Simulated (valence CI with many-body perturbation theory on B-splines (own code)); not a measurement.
# Ra25+: electric-dipole lines

Method: configuration interaction combined with many-body perturbation theory (CI+MBPT): three valence electrons over a frozen Dirac-Fock core [Kr] 4d10 4f14, radial functions for each j: 11 s, 11 p, 9 d, 7 f, 5 g, 2 h, 1 i, with the one-electron correlation potential Σ1, the two-electron term Σ2, the three-electron term Σ3, Breit, model QED; selected CI, second order for the rest (own B-spline code, finite nucleus).

No measured levels were compared; by estimate levels hold to about 250 cm⁻¹ or 0.2 % of their energy and the worst to 1 %, as in measured heavy ions of charge 2 to 7. The list stops below the first excitations out of the core.

Lines 1 to 9 of 9 in falling wavelength, among levels below 118.88 eV, chosen from the strongest by gf and those to the six lowest levels. Wavelengths and rates use the calculated energies, so an error of 2000 cm⁻¹ moves a line at 186.8 nm by 3.7 % and its rate by three times that or more. Electric multipoles are in the length gauge, E1 and E2 with the static RPA response of the core. Weak lines are less certain than strong ones. Lines between different terms over intervals too small for the method are left out, as are lines whose strength nearly cancels. The highest levels of a list are the least certain.

Levels are named by their leading jj configuration (3d3/2^4 stands for four electrons in 3d with j = 3/2), which in mixed levels can hold well under half, so a name can repeat and another be missing. Letters in brackets count levels of one name in rising energy.

```tsv
λ vac (nm)	Upper	Lower	A (s⁻¹)	S (a.u.)
186.8	(5s 5p1/2^2) J=1/2	(5s^2 5p3/2) J=3/2	2.85e+05	1.83e-03
24.22	(5s 5p1/2 5p3/2) J=3/2 [a]	(5s^2 5p3/2) J=3/2	1.39e+09	3.90e-02
22.20	(5s 5p1/2 5p3/2) J=5/2	(5s^2 5p3/2) J=3/2	8.19e+09	2.65e-01
21.25	(5s 5p1/2^2) J=1/2	(5s^2 5p1/2) J=1/2	1.74e+10	1.65e-01
19.98	(5s 5p1/2 5p3/2) J=3/2 [b]	(5s^2 5p3/2) J=3/2	1.10e+10	1.74e-01
19.66	(5s 5p1/2 5p3/2) J=1/2	(5s^2 5p3/2) J=3/2	1.48e+10	1.11e-01
12.05	(5s 5p1/2 5p3/2) J=3/2 [a]	(5s^2 5p1/2) J=1/2	1.53e+09	5.27e-03
10.90	(5s 5p1/2 5p3/2) J=3/2 [b]	(5s^2 5p1/2) J=1/2	1.82e+11	4.65e-01
10.80	(5s 5p1/2 5p3/2) J=1/2	(5s^2 5p1/2) J=1/2	3.28e+11	4.08e-01
```

Cost: the run behind this took 45 s on one thread of AMD EPYC 9R45 (Zen 5). The host was shared with other jobs.
